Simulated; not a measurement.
Isomers of C4H16Cl2N4Ni (triplet), relaxed with r2SCAN-D4/def2-SVP; total energies from the program at RPA@PBE/def2-TZVP.

| isomer | description | energy (Eh) |
| --- | --- | --- |
| A | cis-NiCl2(en)2 (C4H16Cl2N4Ni) | -2808.49255 |
| B | trans-NiCl2(en)2 (C4H16Cl2N4Ni) | -2808.51289 |

Correlated methods freeze 23 core orbitals; core or outer-core shells of Ni are correlated, in sets that lack core-valence functions.

Q: Work out the relative energies (1 Eh = 2625.5 kJ/mol) and the Boltzmann populations at 800 K from electronic energies alone (R = 8.314 J/mol/K).

A: ΔE: A 53.4, B 0.0 kJ/mol. RT = 6.65 kJ/mol. Factors exp(−ΔE/RT): A 0.000326, B 1; sum 1.000. Populations: A 0.0 %, B 100.0 %. Zero-point energy, vibrational entropy and symmetry numbers are left out and can shift these; an error of 4 kJ/mol changes a ratio by a factor of 1.8. Over the other density-functional and correlated levels in def2 sets, the gap between B and A ranges from 44 to 56 kJ/mol.

Of two timed runs behind this (inputs of 27 atoms), the shorter took 12 s of wall time and the longer 13 s, on one NVIDIA H100 GPU, with 2 threads of AMD EPYC 7R13. The hosts and some GPUs were shared, and the program was a development build.
